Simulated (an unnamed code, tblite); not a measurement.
Removing and adding an electron: Fe(CO)5 (FeC₅O₅). Charge 0, multiplicity 1. Geometry: r2SCAN-D4/def2-SVP. The unnamed code, gas phase; energy differences of separate SCF runs; the oxidised species was run as a doublet alone; the reduced species was run as a doublet alone.

```tsv
atom	x (Å)	y (Å)	z (Å)
Fe1	0.0001	0.0000	0.0000
C2	-0.8348	-1.3281	-0.8756
O3	-1.3679	-2.1760	-1.4345
C4	0.8349	1.3276	0.8765
O5	1.3678	2.1750	1.4362
C6	-1.4901	0.9907	-0.0814
O7	-2.4468	1.6268	-0.1339
C8	1.2150	0.1021	-1.3123
O9	1.9950	0.1679	-2.1549
C10	0.2752	-1.0923	1.3929
O11	0.4517	-1.7937	2.2870
```

The xTB rows come from tblite. HOMO above LUMO, or a gap near zero within one spin, warns that the state may not be the lowest or that an electron is smeared out.

```csv
level,−HOMO (eV),vertical IE (eV),−LUMO (eV),vertical EA (eV),HOMO–LUMO gap (eV),IE − EA (eV),remarks
GFN1-xTB,11.94,14.93,8.86,6.08,3.08,8.85,–
PBE-D4/def2-TZVP,6.31,8.98,2.31,–,4.00,–,–
r2SCAN-D4/def2-TZVPD,6.52,–,2.24,-0.14,4.27,–,HOMO above zero (-1 doublet)
PBE0-D4/def2-TZVPD,7.43,–,1.32,-0.19,6.12,–,"HOMO above zero (-1 doublet), spin-contaminated (⟨S²⟩ 0.83) (-1 doublet)"
```

Q: Estimate the rows for GFN2-xTB, PBE-D4/def2-TZVPD, r2SCAN-D4/def2-TZVP, PBE0-D4/def2-TZVP.

A: 
```csv
level,−HOMO (eV),vertical IE (eV),−LUMO (eV),vertical EA (eV),HOMO–LUMO gap (eV),IE − EA (eV),remarks
GFN2-xTB,11.06,13.80,7.95,5.30,3.11,8.51,–
PBE-D4/def2-TZVPD,6.35,–,2.36,-0.13,3.99,–,"HOMO above zero (-1 doublet), gap within one spin near zero (-1 doublet)"
r2SCAN-D4/def2-TZVP,6.49,8.91,2.22,–,4.28,–,–
PBE0-D4/def2-TZVP,7.41,8.66,1.29,–,6.12,–,–
```

Relaxing the oxidised species (r2SCAN-D4/def2-SVP) changes its energy by -0.75 eV at PBE-D4/def2-TZVP, so the adiabatic ionisation energy to this nearest minimum is 8.24 eV. At PBE0-D4/def2-TZVP it is 7.68 eV.  Relaxing the reduced species (r2SCAN-D4/def2-SVPD) changes its energy by -1.09 eV at PBE-D4/def2-TZVPD, so the adiabatic electron affinity to this nearest minimum is 0.96 eV. On the way C4–C6 forms. At PBE0-D4/def2-TZVPD it is 0.57 eV.     A HOMO above zero means that the electron is unbound at that level or that self-interaction error raises the level; the energy of removing that electron tells which. Raw xTB energy differences between charge states are shifted by several eV; the methods need an empirical correction for them. A negative affinity means that the extra electron isn't bound; its size then hangs on the basis.

Wall time of the runs with 11 atoms in the input: PBE-D4/def2-TZVP single point in the unnamed code (3 runs), 2.9 to 18 s each on 4 threads; PBE-D4/def2-TZVPD single point in the unnamed code (3 runs), 5.5 to 65 s each on 4 threads; r2SCAN-D4/def2-TZVP single point in the unnamed code (2 runs), 4.7 to 28 s each on 4 threads; PBE0-D4/def2-TZVP single point in the unnamed code (2 runs), 12 to 45 s each on 4 threads; r2SCAN-D4/def2-TZVPD single point in the unnamed code (2 runs), 7.5 s to 2.3 min each on 4 threads; PBE0-D4/def2-TZVPD single point in the unnamed code (2 runs), 10 s to 2.2 min each on 4 threads. They ran on Intel Xeon 6975P-C. The times give a sense of scale, and aren't a controlled comparison. The hosts were shared, and the unnamed code was a development build.
